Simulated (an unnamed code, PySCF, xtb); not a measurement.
Breaking the Se1–H2 bond in CH4OSe (SMILES CO[SeH]) (multiplicity 1 held, fragments rigid). Energies count from the point at 1.484 Å.
Geometry at that point (charge 0, multiplicity 1):
```xyz
7

Se    -0.4149    -0.1755     0.5953
H     -1.2102    -1.1283    -0.2177
O      1.0021    -0.0727    -0.5290
C      0.8200     0.7815    -1.6553
H      0.5450     1.7956    -1.3545
H      1.7809     0.8024    -2.1719
H      0.0548     0.3899    -2.3327
```

```json
[
 {"level": "GFN2-xTB", "energy at R = 4.748 Å (kcal/mol)": "80.04", "cost": "-"},
 {"level": "R-HF/3-21G", "energy at R = 4.748 Å (kcal/mol)": "166.14", "cost": "-"},
 {"level": "U-HF/LANL2DZ", "energy at R = 4.748 Å (kcal/mol)": "45.59", "cost": "-"},
 {"level": "R-HF/cc-pVTZ", "energy at R = 4.748 Å (kcal/mol)": "167.01", "cost": "-"},
 {"level": "U-HF/cc-pVTZ", "energy at R = 4.748 Å (kcal/mol)": "53.92", "cost": "-"},
 {"level": "R-PBE/cc-pVTZ", "energy at R = 4.748 Å (kcal/mol)": "99.92", "cost": "×1"},
 {"level": "U-PBE/cc-pVTZ", "energy at R = 4.748 Å (kcal/mol)": "71.10", "cost": "-"},
 {"level": "R-r2SCAN/cc-pVTZ", "energy at R = 4.748 Å (kcal/mol)": "109.22", "cost": "×2"},
 {"level": "U-r2SCAN/cc-pVTZ", "energy at R = 4.748 Å (kcal/mol)": "72.85", "cost": "-"},
 {"level": "R-B3LYP/cc-pVTZ", "energy at R = 4.748 Å (kcal/mol)": "112.83", "cost": "×1"},
 {"level": "U-B3LYP/cc-pVTZ", "energy at R = 4.748 Å (kcal/mol)": "72.90", "cost": "-"},
 {"level": "R-wB97X-V/cc-pVTZ", "energy at R = 4.748 Å (kcal/mol)": "147.79", "cost": "×2"},
 {"level": "U-wB97X-V/cc-pVTZ", "energy at R = 4.748 Å (kcal/mol)": "74.59", "cost": "-"},
 {"level": "R-MP2/cc-pVTZ", "energy at R = 4.748 Å (kcal/mol)": "90.03", "cost": "-"},
 {"level": "U-MP2/cc-pVTZ", "energy at R = 4.748 Å (kcal/mol)": "72.66", "cost": "-"},
 {"level": "R-SCS-MP2/cc-pVTZ", "energy at R = 4.748 Å (kcal/mol)": "77.95", "cost": "-"},
 {"level": "U-SCS-MP2/cc-pVTZ", "energy at R = 4.748 Å (kcal/mol)": "74.40", "cost": "-"},
 {"level": "R-CCSD/cc-pVTZ", "energy at R = 4.748 Å (kcal/mol)": "91.68", "cost": "-"},
 {"level": "U-CCSD/cc-pVTZ", "energy at R = 4.748 Å (kcal/mol)": "73.73", "cost": "-"},
 {"level": "R-CCSD(T)/cc-pVTZ", "energy at R = 4.748 Å (kcal/mol)": "63.04", "cost": "×20"},
 {"level": "U-CCSD(T)/cc-pVTZ", "energy at R = 4.748 Å (kcal/mol)": "73.77", "cost": "-"},
 {"level": "CASSCF(4,3)/cc-pVTZ", "energy at R = 4.748 Å (kcal/mol)": "67.87", "cost": "-"},
 {"level": "SC-NEVPT2 on CASSCF(4,3)/cc-pVTZ", "energy at R = 4.748 Å (kcal/mol)": "71.32", "cost": "-"},
 {"level": "FIC-NEVPT4(SD) on CASSCF(4,3)/cc-pVTZ", "energy at R = 4.748 Å (kcal/mol)": "74.05", "cost": "-"},
 {"level": "FIC-MRCISD on CASSCF(4,3)/cc-pVTZ", "energy at R = 4.748 Å (kcal/mol)": "74.06", "cost": "-"},
 {"level": "FIC-MRCISD+Q on CASSCF(4,3)/cc-pVTZ", "energy at R = 4.748 Å (kcal/mol)": "74.80", "cost": "-"}
]
```

The rows run from 45.59 (U-HF/LANL2DZ) to 167.01 kcal/mol (R-HF/cc-pVTZ). In cc-pVTZ the value moves U-HF 53.92, U-MP2 72.66, U-CCSD 73.73, U-CCSD(T) 73.77, a shift of 19.85 from U-HF to U-CCSD(T). The 4 U-functionals in cc-pVTZ without D3 or D4 span 3.49, from U-PBE to U-wB97X-V. At this distance restricted coupled cluster ends too high (R-CCSD, 91.68) or too low (R-CCSD(T), 63.04) beside U-CCSD(T) at 73.77 and FIC-MRCISD+Q at 74.80, which is a failure of the method on a closed-shell reference and not the bond's true energy.

R- and RO- levels are restricted; in cc, def2 and unpolarised 6-31G sets they are followed outwards from rest. Unrestricted levels (U-) break spin symmetry where that is lower. Active spaces are followed from a long bond inwards. Curves can end on different states.

Frozen-core correlation. Filled d and f shells under p-block atoms count as core. Rows in 3-21G, LANL2DZ carry no dispersion term and start afresh at each structure; the Pople sets are all-electron and without relativity. LANL2DZ brings its own core potentials from Na on.

Doubts at one or more of the structures used: a restricted determinant that unrestricted orbitals would lower (R-HF/3-21G, R-HF/cc-pVTZ, R-PBE/cc-pVTZ, R-r2SCAN/cc-pVTZ, R-B3LYP/cc-pVTZ, R-wB97X-V/cc-pVTZ, R-MP2/cc-pVTZ, R-SCS-MP2/cc-pVTZ, R-CCSD/cc-pVTZ, R-CCSD(T)/cc-pVTZ); a spin-contaminated determinant (U-HF/LANL2DZ, U-HF/cc-pVTZ, U-PBE/cc-pVTZ, U-r2SCAN/cc-pVTZ, U-B3LYP/cc-pVTZ, U-wB97X-V/cc-pVTZ, U-MP2/cc-pVTZ, U-SCS-MP2/cc-pVTZ, U-CCSD/cc-pVTZ, U-CCSD(T)/cc-pVTZ); other coupled-cluster roots lie near (R-CCSD/cc-pVTZ, R-CCSD(T)/cc-pVTZ); active orbitals that take no part (CASSCF(4,3)/cc-pVTZ, SC-NEVPT2 on CASSCF(4,3)/cc-pVTZ, FIC-NEVPT4(SD) on CASSCF(4,3)/cc-pVTZ, FIC-MRCISD on CASSCF(4,3)/cc-pVTZ, FIC-MRCISD+Q on CASSCF(4,3)/cc-pVTZ).

Codes used: unnamed code (Gaussian basis) for Hartree–Fock, density functionals and correlated methods; PySCF for 3-21G rows, LANL2DZ rows; xtb for the GFN methods. Values without a source in brackets are computed. The GFN methods have no spin term and hold the electronic entropy of 300 K.

Costs are rough ratios of core time to R-PBE/cc-pVTZ (about 5 s over the structures, on one shared machine); a dash marks a level with no comparable run of its own.

The unnamed code is a program for electronic structure.
